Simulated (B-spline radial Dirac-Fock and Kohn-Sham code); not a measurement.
Binding energies of Fr⁷³⁺ at several levels of theory

System: francium as Fr⁷³⁺ in the configuration [Ne] 3s2 3p2.

The density-functional columns are spherical, spin-unpolarised Dirac-Kohn-Sham results without Breit or QED terms: −ε is minus the orbital energy of the initial state and ΔSCF the difference of two total energies. The reference in the last column comes from Dirac-Fock (average of configuration) total-energy differences with a finite nucleus, the Breit interaction including its frequency dependence, and self-energy and vacuum-polarisation corrections. All numbers are from a radial atomic solver, in eV; a selection of levels is shown. For the 1s level of heavy atoms much of the gap between ΔSCF and the reference is the Breit and QED part, -598.7 eV here; for other levels the error of the functional can be larger.

```
     level    LDA −ε  LDA ΔSCF  Dirac-Fock
    K (1s)  107765.3  108535.8    107939.3
   L1 (2s)   24893.5   25083.5     25100.6
L2 (2p1/2)   24307.3   24542.0     24437.3
L3 (2p3/2)   21328.4   21525.9     21486.1
   M1 (3s)   10069.6   10147.1     10123.8
 M2,3 (3p)    9317.0    9395.2      9377.6
```

Values without a named source are computed, but for edge energies of neutral atoms, which are taken from tables.
